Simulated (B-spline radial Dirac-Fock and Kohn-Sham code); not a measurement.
## Magnetic form factor of the 5d shell of Rn¹¹⁺

System: the Rn¹¹⁺ ion in the configuration [Xe] 4f14 5d7.

Method: Dirac-Fock orbitals of the configuration average with a finite nucleus. Computed with a radial B-spline solver. ⟨j_K⟩ is the integral of the 5d radial density with the spherical Bessel function j_K(4πsr), s = sin θ/λ.

| s (Å⁻¹) | ⟨j0⟩ | ⟨j2⟩ | ⟨j4⟩ |
| --- | --- | --- | --- |
| 0 | 1.0000 | 0.0000 | 0.0000 |
| 0.05 | 0.9800 | 0.0080 | 0.0000 |
| 0.1 | 0.9220 | 0.0307 | 0.0003 |
| 0.15 | 0.8320 | 0.0649 | 0.0017 |
| 0.2 | 0.7187 | 0.1057 | 0.0049 |
| 0.25 | 0.5922 | 0.1478 | 0.0108 |
| 0.3 | 0.4630 | 0.1858 | 0.0199 |
| 0.35 | 0.3402 | 0.2156 | 0.0323 |
| 0.4 | 0.2309 | 0.2345 | 0.0473 |
| 0.45 | 0.1395 | 0.2415 | 0.0640 |
| 0.5 | 0.0681 | 0.2369 | 0.0810 |
| 0.6 | -0.0165 | 0.2003 | 0.1108 |
| 0.7 | -0.0401 | 0.1436 | 0.1281 |
| 0.8 | -0.0284 | 0.0860 | 0.1296 |
| 0.9 | -0.0039 | 0.0395 | 0.1173 |
| 1 | 0.0194 | 0.0090 | 0.0961 |
| 1.1 | 0.0348 | -0.0066 | 0.0716 |
| 1.2 | 0.0414 | -0.0107 | 0.0481 |
| 1.4 | 0.0353 | -0.0012 | 0.0135 |
| 1.6 | 0.0194 | 0.0124 | -0.0017 |

Radial moments of the shell: ⟨r²⟩ = 1.095, ⟨r⁴⟩ = 1.745, ⟨r⁶⟩ = 3.784 in powers of bohr.
